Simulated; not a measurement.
Values are calculated unless marked as measured or tabulated.
Ionisation ladder of hassium, from Hs I to Hs XVII. Each ion is in the ground configuration listed by NIST, and IE = E(next ion) - E(this ion). Code: a radial shooting solver on a logarithmic mesh with Libxc functionals. Model: Dirac Kohn-Sham, relativistic LDA (MacDonald-Vosko exchange, VWN5 correlation), spin-unpolarised, spherical densities, finite nucleus; open shells fill j = l - 1/2 first; Fermi nuclear charge, rms radius 5.97 fm (estimated from 0.836 A^(1/3) + 0.57 fm).

species      configuration  E (hartree)  IE, Delta-SCF (eV)  -e(HOMO) (eV)   HOMO  <r> HOMO (bohr)  IE, NIST (eV)       kind  error (eV)
Hs I     [Rn] 5f14 6d6 7s2  -42713.2466               8.688          4.420  6d5/2             2.20            7.6  semi-emp.      +1.088
Hs II    [Rn] 5f14 6d5 7s2  -42712.9274              19.636         13.198  6d5/2             2.04           18.2  semi-emp.      +1.436
Hs III   [Rn] 5f14 6d5 7s1  -42712.2058              27.347         22.024  6d5/2             1.96           29.3  semi-emp.      -1.953
Hs IV    [Rn] 5f14 6d4 7s1  -42711.2008              37.792         33.272  7s1/2             2.39           37.7  semi-emp.      +0.092
Hs V         [Rn] 5f14 6d4  -42709.8119              51.835         45.543  6d3/2             1.72           51.2  semi-emp.      +0.635
Hs VI        [Rn] 5f14 6d3  -42707.9071              64.861         58.241  6d3/2             1.66           64.0  semi-emp.      +0.861
Hs VII       [Rn] 5f14 6d2  -42705.5235              78.488         71.581  6d3/2             1.61           78.1  semi-emp.      +0.388
Hs VIII      [Rn] 5f14 6d1  -42702.6391              92.639         85.482  6d3/2             1.56           91.7  semi-emp.      +0.939
Hs IX            [Rn] 5f14  -42699.2347              157.48         140.82  6p3/2             1.28            160     theory        -2.4
Hs X             [Rn] 5f13  -42693.4473              182.00         160.24  6p3/2             1.25            174     theory        +8.1
Hs XI            [Rn] 5f12  -42686.7589              207.33         180.24  6p3/2             1.23            206     theory        +1.2
Hs XII           [Rn] 5f11  -42679.1396              233.43         200.82  6p3/2             1.20            227     theory        +6.4
Hs XIII          [Rn] 5f10  -42670.5611              260.27         221.93  6p3/2             1.18            258     theory        +2.3
Hs XIV            [Rn] 5f9  -42660.9962              287.82         243.57  6p3/2             1.16            285     theory        +2.8
Hs XV             [Rn] 5f8  -42650.4189              316.05         265.70  6p3/2             1.14            314     theory        +2.1
Hs XVI            [Rn] 5f7  -42638.8042              344.94         288.32  6p3/2             1.12            351     theory        -6.1
Hs XVII           [Rn] 5f6  -42626.1280              380.58         311.42  6p3/2             1.10            371     theory        +9.6

Reference values: NIST Atomic Spectra Database (exp. = measured, semi-emp. = semi-empirical, theory = theoretical value adopted there). The ionisation energy per charge of the ion left behind rises most, in proportion, at Hs IX ([Rn] 5f14), from 11.580 to 17.498 eV. Against the entries that are not theoretical the mean signed error is +2.5 % and the largest +14.3 %. Spin polarisation and multiplet splitting are left out, so open shells lie too high by an amount that depends on their filling.

Beside tabulated values, note that spin-unpolarised runs miss the spin-polarisation part of the exchange energy of open shells.

Time and hardware: 18 timed runs behind this took 0.18 to 0.23 s of wall time each (median 0.21 s), on one thread (processor not recorded).
